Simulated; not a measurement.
Species: Bh+. Configuration: [Rn] 5f14 6d4 7s2 (the NIST ground configuration). All-electron calculation, scalar-relativistic Kohn-Sham, LDA (Slater exchange, Perdew-Wang correlation), spin-polarised, spherical densities, finite nucleus; open shells are filled with parallel spins first (spin-orbit coupling, left out, can overturn this in heavy ions); Fermi nuclear charge, rms radius 5.97 fm (estimated from 0.836 A^(1/3) + 0.57 fm). Program: a radial shooting solver on a logarithmic mesh with Libxc functionals.

Normalised radial functions P(r) = r R(r), r in bohr:

```
   r/bohr * 6p up, o 6d up (the largest magnitude, 1.04, reaches the edge; | marks zero, & curves that meet)
 0.001635                             &
 0.001918                             &
 0.002233                             &
 0.002621                             o*
 0.003051                             o*
  0.00358                             o*
 0.004168                             o*
 0.004891                             o*
 0.005694                             o *
 0.006682                             o *
 0.007779                             o *
 0.009129                             o  *
  0.01063                             o  *
  0.01247                             o   *
  0.01464                             o   *
  0.01704                             |o   *
  0.01999                             |o   *
  0.02328                             |o   *
  0.02732                             | o  *
   0.0318                             | o  *
  0.03732                             |  &
  0.04344                             | *o
  0.05098                            *|   o
  0.05935                          *  |   o
  0.06965                       *     |    o
  0.08108                      *      |   o
  0.09515                      *      |  o
   0.1108                        *    | o
     0.13                           * o
   0.1513                          o  |  *
   0.1776                        o    |       *
   0.2067                       o     |         *
   0.2426                       o     |        *
   0.2824                          o  |   *
   0.3315                         *   |o
    0.389                  *          |    o
   0.4528               *             |       o
   0.5314                 *           |        o
   0.6186                        *    |       o
    0.726                             |  o  *
   0.8451                          o  |               *
   0.9918                   o         |                       *
    1.155              o              |                          *
    1.355          o                  |                         *
    1.577         o                   |                    *
    1.851         o                   |              *
    2.155           o                 |         *
    2.529              o              |     *
    2.944                  o          |  *
    3.455                     o       |*
    4.022                        o    *
     4.72                          o  *
    5.494                            o*
    6.448                            o*
    7.506                             &
    8.809                             &
```

6p up: eigenvalue -54.102 eV, 4 radial nodes at r = 0.0484, 0.137, 0.308, 0.670 bohr, <r> = 1.33 bohr, 90 % of the charge inside 1.91 bohr. 6d up: eigenvalue -14.072 eV, 3 radial nodes at r = 0.126, 0.325, 0.784 bohr, <r> = 2.03 bohr, 90 % of the charge inside 3.08 bohr.

Time and hardware: the calculation behind this took 0.45 s on one thread (processor not recorded).
